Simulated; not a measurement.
Nudged elastic band run: BFGeH4S

input.yaml

```yaml
crystal:
  periodic: [false, false, false]
  atoms:
    - { symbol: F, position_ang: [-1.732362, -1.295883, 0.491194] }
    - { symbol: B, position_ang: [-0.819852, -0.458056, 0.981143] }
    - { symbol: Ge, position_ang: [0.109592, 0.901101, -0.263979] }
    - { symbol: S, position_ang: [1.748554, -0.620458, -0.761897] }
    - { symbol: H, position_ang: [-0.442342, -0.624161, 2.129536] }
    - { symbol: H, position_ang: [-0.560661, 1.400957, -1.572805] }
    - { symbol: H, position_ang: [0.886074, 2.052522, 0.420624] }
    - { symbol: H, position_ang: [0.903097, -1.413022, -1.479816] }
basis:
  gaussian: { orbitals: def2-SVP }
hamiltonian:
  xc: pbe
  dispersion: d4
neb:
  order_check: false
  images: 1
  f_tol: 0.05
  max_iterations: 60
  climbing: true
  final_atoms:
    - { symbol: F, position_ang: [-0.82551467, -0.43473339, 2.22010917] }
    - { symbol: B, position_ang: [-0.88175976, -0.49516751, 0.89386285] }
    - { symbol: Ge, position_ang: [0.1093667, 0.88972491, -0.28005969] }
    - { symbol: S, position_ang: [1.83163409, -0.54291356, -0.73345216] }
    - { symbol: H, position_ang: [-1.41346331, -1.4726004, 0.38737521] }
    - { symbol: H, position_ang: [-0.55073621, 1.35746047, -1.60622454] }
    - { symbol: H, position_ang: [0.79932788, 2.08411772, 0.42451283] }
    - { symbol: H, position_ang: [1.02324529, -1.44288824, -1.36212367] }
  initial_path:
    images:
      - { positions_ang: [[-1.732362, -1.295883, 0.491194], [-0.819852, -0.458056, 0.981143], [0.109592, 0.901101, -0.263979], [1.748554, -0.620458, -0.761897], [-0.442342, -0.624161, 2.129536], [-0.560661, 1.400957, -1.572805], [0.886074, 2.052522, 0.420624], [0.903097, -1.413022, -1.479816]] }
      - { positions_ang: [[-2.21809489, -0.79891483, 0.69286671], [-0.8574082, -0.42116522, 1.01676551], [0.19378148, 0.7096197, -0.27402946], [2.05664093, -0.42771488, -0.96123438], [-0.36083329, -0.81101937, 1.99392283], [-0.65692319, 1.11832425, -1.47509989], [0.73254517, 2.00030378, 0.47375556], [1.20239198, -1.42643343, -1.52294688]] }
      - { positions_ang: [[-0.82551467, -0.43473339, 2.22010917], [-0.88175976, -0.49516751, 0.89386285], [0.1093667, 0.88972491, -0.28005969], [1.83163409, -0.54291356, -0.73345216], [-1.41346331, -1.4726004, 0.38737521], [-0.55073621, 1.35746047, -1.60622454], [0.79932788, 2.08411772, 0.42451283], [1.02324529, -1.44288824, -1.36212367]] }
```

Run as:

```bash
$ dft run input.yaml --threads 2 --pin off --max-ram 3072MiB --backend cpu --events-out ev --progress --plain --runs-dir out
```

Output, in part (warnings, iteration lines, the closing report on the highest movable image, with atoms numbered from 0):

```
NEB end point (image 0): max|allowed force component| = 7.577e-3 eV/Å (the criterion of neb.relax_end_points is 1.000e-2)
NEB end point (image 2): max|allowed force component| = 5.903e-3 eV/Å (the criterion of neb.relax_end_points is 1.000e-2)
NEB iter   1: max|band force component| = 5.523e0 eV/Å  barrier→ = 0.4427 eV  barrier← = 0.4470 eV  Δτ_max = 0.2000 Å  (77 SCF iters)
NEB iter   2: max|band force component| = 4.416e0 eV/Å  barrier→ = 0.2014 eV  barrier← = 0.2056 eV  Δτ_max = 0.1983 Å  (29 SCF iters)
NEB iter   3: max|band force component| = 3.653e0 eV/Å  barrier→ = 0.3871 eV  barrier← = 0.3914 eV  Δτ_max = 0.1923 Å  (29 SCF iters)
NEB iter   4: max|band force component| = 2.980e0 eV/Å  barrier→ = 0.4276 eV  barrier← = 0.4318 eV  Δτ_max = 0.1969 Å  (29 SCF iters)
NEB iter   5: max|band force component| = 1.982e0 eV/Å  barrier→ = 0.2615 eV  barrier← = 0.2658 eV  Δτ_max = 0.1951 Å  (30 SCF iters)
NEB iter   6: max|band force component| = 7.700e-1 eV/Å  barrier→ = 0.1358 eV  barrier← = 0.1401 eV  Δτ_max = 0.0626 Å  (29 SCF iters)
NEB iter   7: max|band force component| = 7.036e-1 eV/Å  barrier→ = 0.1039 eV  barrier← = 0.1082 eV  Δτ_max = 0.0368 Å  (27 SCF iters)
NEB iter   8: max|band force component| = 4.887e-1 eV/Å  barrier→ = 0.0816 eV  barrier← = 0.0858 eV  CI = image 1  Δτ_max = 0.0476 Å  (25 SCF iters)
NEB iter   9: max|band force component| = 1.987e-1 eV/Å  barrier→ = 0.0638 eV  barrier← = 0.0680 eV  CI = image 1  Δτ_max = 0.0586 Å  (27 SCF iters)
NEB iter  10: max|band force component| = 3.301e-1 eV/Å  barrier→ = 0.0551 eV  barrier← = 0.0594 eV  CI = image 1  Δτ_max = 0.0293 Å  (28 SCF iters)
NEB iter  11: max|band force component| = 3.263e-1 eV/Å  barrier→ = 0.0541 eV  barrier← = 0.0583 eV  CI = image 1  Δτ_max = 0.0587 Å  (26 SCF iters)
NEB iter  12: max|band force component| = 2.561e-1 eV/Å  barrier→ = 0.0515 eV  barrier← = 0.0557 eV  CI = image 1  Δτ_max = 0.0675 Å  (27 SCF iters)
NEB iter  13: max|band force component| = 2.050e-1 eV/Å  barrier→ = 0.0507 eV  barrier← = 0.0550 eV  CI = image 1  Δτ_max = 0.0943 Å  (28 SCF iters)
NEB iter  14: max|band force component| = 3.074e-1 eV/Å  barrier→ = 0.0580 eV  barrier← = 0.0622 eV  CI = image 1  Δτ_max = 0.0471 Å  (27 SCF iters)
NEB iter  15: max|band force component| = 1.392e-1 eV/Å  barrier→ = 0.0515 eV  barrier← = 0.0557 eV  CI = image 1  Δτ_max = 0.0289 Å  (26 SCF iters)
NEB iter  16: max|band force component| = 7.344e-2 eV/Å  barrier→ = 0.0497 eV  barrier← = 0.0539 eV  CI = image 1  Δτ_max = 0.0017 Å  (27 SCF iters)
NEB iter  17: max|band force component| = 6.294e-2 eV/Å  barrier→ = 0.0496 eV  barrier← = 0.0539 eV  CI = image 1  Δτ_max = 0.0065 Å  (21 SCF iters)
NEB iter  18: max|band force component| = 5.130e-2 eV/Å  barrier→ = 0.0496 eV  barrier← = 0.0538 eV  CI = image 1  Δτ_max = 0.0031 Å  (28 SCF iters)
NEB iter  19: max|band force component| = 2.323e-2 eV/Å  barrier→ = 0.0496 eV  barrier← = 0.0538 eV  CI = image 1  Δτ_max = 0.0000 Å  (47 SCF iters)
Total energy: -70783.18672766 eV, -2601.2341336744 hartree
Atom 0 at    -2.161623    -0.170332     1.324095 Å, force    -0.012452     0.002259     0.003017 eV/Å
Atom 1 at    -0.926005    -0.506041     0.972212 Å, force     0.023197    -0.007506    -0.005160 eV/Å
Atom 2 at     0.137956     0.719226    -0.349123 Å, force    -0.001328     0.005452     0.004417 eV/Å
Atom 3 at     2.089201    -0.263729    -0.920178 Å, force    -0.002763    -0.004259    -0.003690 eV/Å
Atom 4 at    -0.461583    -1.531749     1.447779 Å, force    -0.007742     0.003645    -0.000850 eV/Å
Atom 5 at    -0.681241     1.105544    -1.617674 Å, force    -0.000805    -0.000985     0.000019 eV/Å
Atom 6 at     0.589478     2.042800     0.328737 Å, force    -0.000875    -0.000334    -0.000568 eV/Å
Atom 7 at     1.505917    -1.452719    -1.241848 Å, force     0.002768     0.001729     0.002814 eV/Å
Dipole moment:    -0.246003    -0.122959     0.059522 e Å
```

It converged. The dihedral F1–B2–Ge3–H7 jumps by 93° between images 0 and 1, so the path isn't resolved there. Another band between the same ends (5 images) ends at a top of the same energy, where a vibrational analysis finds 1 clearly imaginary mode. So few images can step over the top or miss a turn of the path.

Final band (atoms are numbered from 1 in the order of the input):

```tsv
image	path coordinate (Å)	energy (kcal/mol)	dihedral F1–B2–Ge3–H7 (°)
0	0.00	0.0	166
1	2.09	1.1	72
2	4.10	-0.1	-6
```

Time of the run: 31 s on 2 threads of Arm Neoverse V1, on a shared host, peak memory 0.14 GiB.
